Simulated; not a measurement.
The numbers below are computed, except where a source is named.
All-electron atom: Ag2+ in [Kr] 4d9 (the NIST ground configuration).

Level of theory: scalar-relativistic Kohn-Sham, BLYP, spin-unpolarised, spherical densities, finite nucleus; Fermi nuclear charge, rms radius 4.5454 fm (a radial shooting solver on a logarithmic mesh with Libxc functionals).

Energy parts (hartree):
| part | energy |
|---|---|
| total | -5315.40894 |
| kinetic | 5522.19714 |
| electron-nucleus | -12810.55059 |
| Hartree | 2121.93793 |
| exchange-correlation | -148.99343 |

Orbitals (lengths in bohr, moments of r in powers of bohr; r(90%) holds 90 % of the orbital's charge):
[
 {"orbital": "1s", "occ.": "2", "eigenvalue (hartree)": "-931.8259", "r(90%)": "0.0558", "<r^2>": "0.001308"},
 {"orbital": "2s", "occ.": "2", "eigenvalue (hartree)": "-137.9144", "r(90%)": "0.208", "<r^2>": "0.02146"},
 {"orbital": "2p", "occ.": "6", "eigenvalue (hartree)": "-123.8080", "r(90%)": "0.192", "<r^2>": "0.01691"},
 {"orbital": "3s", "occ.": "2", "eigenvalue (hartree)": "-25.95569", "r(90%)": "0.543", "<r^2>": "0.1555"},
 {"orbital": "3p", "occ.": "6", "eigenvalue (hartree)": "-21.32296", "r(90%)": "0.553", "<r^2>": "0.1570"},
 {"orbital": "3d", "occ.": "10", "eigenvalue (hartree)": "-14.01239", "r(90%)": "0.547", "<r^2>": "0.1425"},
 {"orbital": "4s", "occ.": "2", "eigenvalue (hartree)": "-4.31809", "r(90%)": "1.32", "<r^2>": "0.9364"},
 {"orbital": "4p", "occ.": "6", "eigenvalue (hartree)": "-2.97154", "r(90%)": "1.47", "<r^2>": "1.133"},
 {"orbital": "4d", "occ.": "9", "eigenvalue (hartree)": "-1.05832", "r(90%)": "2.08", "<r^2>": "2.072"},
 {"orbital": "5s", "occ.": "0", "eigenvalue (hartree)": "-0.77284", "r(90%)": "3.69", "<r^2>": "7.256"},
 {"orbital": "5p", "occ.": "0", "eigenvalue (hartree)": "-0.53749", "r(90%)": "4.49", "<r^2>": "10.66"}
]

The highest occupied level is 4d at -28.798 eV. For comparison, the ionisation energy in NIST's Atomic Spectra Database is 34.8 eV (semi-empirical). In exact Kohn-Sham theory the highest level is minus the ionisation energy, but local and semilocal functionals leave it too shallow, through self-interaction and a potential that decays too fast; potentials with the right tail come closer. The density falls to 0.001 e/bohr^3 at r = 3.32 bohr.

Beside tabulated values, note that spin-unpolarised runs miss the spin-polarisation part of the exchange energy of open shells.

Time and hardware: the calculation behind this needed 0.13 s of wall time on one thread (processor not recorded).
